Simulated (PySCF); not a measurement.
Some computed properties have been withheld. Give your best values.

Species: Ga(CNMe)Cl3, C₂H₃Cl₃GaN.
Bonds: Ga1–C2, Ga1–Cl8, Ga1–Cl9, Ga1–Cl10, C2–N3, N3–C4. Hydrogens: H5, H6, H7 on C4.

```tsv
property	level	value
rotational constants A, B, C	PBE0-D3(BJ)/def2-SVP	1.066, 0.676, 0.673 GHz
dipole moment	CAM-B3LYP/def2-SVPD	9.57 D
HOMO energy	CAM-B3LYP/def2-SVPD	-9.78 eV
LUMO energy	CAM-B3LYP/def2-SVPD	-0.59 eV
lowest singlet excitation	TDDFT CAM-B3LYP/def2-SVPD	6.55 eV (189 nm, f = 0.016 summed over 2 states within 0.01 eV)
strongest line among the 15 lowest singlet transitions	TDDFT CAM-B3LYP/def2-SVPD	?
lowest triplet excitation (Tamm–Dancoff)	TDA CAM-B3LYP/def2-SVPD	6.22 eV
static isotropic polarisability	CAM-B3LYP/def2-SVPD	99.6 au
electronic spatial extent ⟨r²⟩ about the centre of nuclear charge	CAM-B3LYP/def2-SVPD	1995 bohr²
13C chemical shifts (computed TMS as zero) by class	GIAO B3LYP/pcSseg-1 (pcSseg-2 on Ga)	140.0 (C2), 26.1 (C4) ppm
1H chemical shifts (computed TMS as zero) by class	GIAO B3LYP/pcSseg-1 (pcSseg-2 on Ga)	?
isotropic shieldings of nuclei other than C and H, by class	GIAO B3LYP/pcSseg-1 (pcSseg-2 on Ga)	85 (N3), 902 (Cl8/Cl9/Cl10), 1475 (Ga1) ppm
core binding energies	ΔSCF SCAN, pcX-2 on the ionised atom, pcseg-1 elsewhere, spin-free X2C, 2p3/2 from a spin–orbit splitting computed afterwards within the 2p shell	?
```

Electronic properties: PySCF, gas phase, density fitting. Isolated species at its PBE0-D3(BJ)/def2-SVP geometry, gas phase. The calculation (core ionisation apart) is non-relativistic and has no spin–orbit coupling, an omission that weighs most on gallium. Atoms bound to Ga lack the heavy atom's spin–orbit term in their shielding, so their NMR values are less reliable. NMR classes are plain means over equivalent atoms (diastereotopic ones count apart unless rotation or inversion swaps them), as if these changed places fast; in this geometry the members of some classes differ.

Task: What are the 1H chemical shifts (computed TMS as zero) by class?

Result: 3.41 (H5/H6/H7) ppm.

Task: Give the core binding energies.

Result: Cl2p3/2 205.1 (Cl8/Cl9/Cl10), C1s 293.9 (C2), C1s 294.6 (C4), N1s 408.3 (N3), Cl1s 2827.6 (Cl8/Cl9/Cl10) eV.

Task: Give the strongest line among the 15 lowest singlet transitions.

Result: S8 at 6.83 eV (182 nm, f = 0.070).

The polarisability is 14.77 Å³ as a volume (1 au = 0.148185 Å³), or 0.96 au for each of the 104 electrons. The 15 singlets span 6.55 to 7.34 eV, and their oscillator strengths add up to 0.17. The dipole matches unit charges of opposite sign 1.99 Å apart (1 e·Å = 4.8032 D). The largest Löwdin shares of the HOMO are 0.35 on Cl10, 0.34 on Cl9 and 0.31 on Cl8. The rotational constants are those of a nearly prolate symmetric top. With B = h/(8π²I), that is 505.379 GHz u Å² over I, the principal moments of inertia are 474.3, 747.7 and 750.6 u Å² (most abundant isotopes); the inertial defect Ic − Ia − Ib is -471.4 u Å² (zero for a rigid planar frame, negative otherwise).

For the core-ionisation job (SCAN ΔSCF), time: 2.2 min wall, 1.7 min CPU; peak memory 0.62 GiB. Hardware: one thread, Intel Xeon at 2.50 GHz (x86_64), no GPU, shared host with 64 logical CPUs at a one-minute load of 58.
